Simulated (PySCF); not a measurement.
N2O, triplet (typed; the unrestricted solution is spin-contaminated), at a GFN2-xTB geometry (a higher spin typed on purpose: for a closed-shell molecule this is an excited state).

PySCF was given this input:
```python
from pyscf import gto, scf, solvent

mol = gto.M(
    atom='''
N    -1.11073356   -0.21234383    0.02998486
N    -0.06984713    0.37123368   -0.09875693
O     1.03300810   -0.13902863    0.06017555
''',
    basis='aug-cc-pvdz',
    spin=2,
    verbose=4,
)

mf = scf.UHF(mol)
mf = mf.PCM()
mf.with_solvent.method = 'COSMO'
mf.with_solvent.eps = 19.264
mf.kernel()
```

Question: What does this run give for the nuclear repulsion energy, HOMO energy?

Answer: 
| Item | Result |
|---|---|
| nuclear repulsion energy | 59.5983 Eh |
| HOMO energy | -12.46 eV |

The nuclear repulsion energy follows from the geometry alone. The HOMO energy (spin-up) belongs to the state on which the SCF converged, which isn't shown to be the lowest triplet.
